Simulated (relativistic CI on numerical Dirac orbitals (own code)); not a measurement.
# Slater and spin-orbit integrals, Db⁴⁷⁺

Computed by Dirac-Coulomb-Breit CI, orbitals from a KLI potential per configuration, model QED (radiative potential, 1s self-energy scaled to tabulated hydrogen-like ionisation energies), unscaled Slater integrals (own radial code, finite nucleus).

Slater integrals F^k, G^k are unscaled and averaged over j, outside the closed core [Ar] 3d10; ζ comes from projecting the Hamiltonian with its Breit term on Σ l·s of the shell.

- 4s2 4p6 4d10 4f12: F^2(4f,4f) = 400400, F^4(4f,4f) = 261710, F^6(4f,4f) = 191620, ζ(4f) = 61200 cm⁻¹; <r>(4f) = 0.2636, <r^2>(4f) = 0.07931 (bohr units).
- 4s2 4p6 4d9 4f13: ζ(4d) = 298750, F^2(4d,4f) = 357070, F^4(4d,4f) = 231690, G^1(4d,4f) = 366560, G^3(4d,4f) = 252030, G^5(4d,4f) = 184910, ζ(4f) = 60851 cm⁻¹; <r>(4d) = 0.281, <r^2>(4d) = 0.09051, <r>(4f) = 0.2639, <r^2>(4f) = 0.07948 (bohr units).
- 4s2 4p6 4d10 4f11 5s: F^2(4f,4f) = 402780, F^4(4f,4f) = 263370, F^6(4f,4f) = 192870, ζ(4f) = 62023, G^3(4f,5s) = 57237 cm⁻¹; <r>(4f) = 0.2623, <r^2>(4f) = 0.07849, <r>(5s) = 0.4613, <r^2>(5s) = 0.2378 (bohr units).

Averages of the first 10 configurations, taken without configuration mixing, which lowers the lowest level and can move excited configurations by several eV; other configurations of the list can lie among them:

```json
{"Configuration": "4s2 4p6 4d10 4f12", "Parity": "even", "States": "91", "Average energy above the lowest level (eV)": "27.0"}
{"Configuration": "4s2 4p6 4d9 4f13", "Parity": "odd", "States": "140", "Average energy above the lowest level (eV)": "513.9"}
{"Configuration": "4s2 4p6 4d10 4f11 5s", "Parity": "odd", "States": "728", "Average energy above the lowest level (eV)": "410.4"}
{"Configuration": "4s2 4p6 4d8 4f14", "Parity": "even", "States": "45", "Average energy above the lowest level (eV)": "1004.5"}
{"Configuration": "4s2 4p6 4d10 4f10 5s2", "Parity": "even", "States": "1001", "Average energy above the lowest level (eV)": "810.2"}
{"Configuration": "4s2 4p6 4d10 4f11 5p", "Parity": "even", "States": "2184", "Average energy above the lowest level (eV)": "637.4"}
{"Configuration": "4s2 4p5 4d10 4f13", "Parity": "even", "States": "84", "Average energy above the lowest level (eV)": "1082.1"}
{"Configuration": "4s2 4p6 4d10 4f10 5s 5p", "Parity": "odd", "States": "12012", "Average energy above the lowest level (eV)": "1032.9"}
{"Configuration": "4s2 4p6 4d9 4f12 5s", "Parity": "even", "States": "1820", "Average energy above the lowest level (eV)": "893.5"}
{"Configuration": "4s2 4p4 4d10 4f14", "Parity": "even", "States": "15", "Average energy above the lowest level (eV)": "2138.3"}
```

Cost: the calculation behind this took 1.7 s of wall time on one thread (processor not recorded).
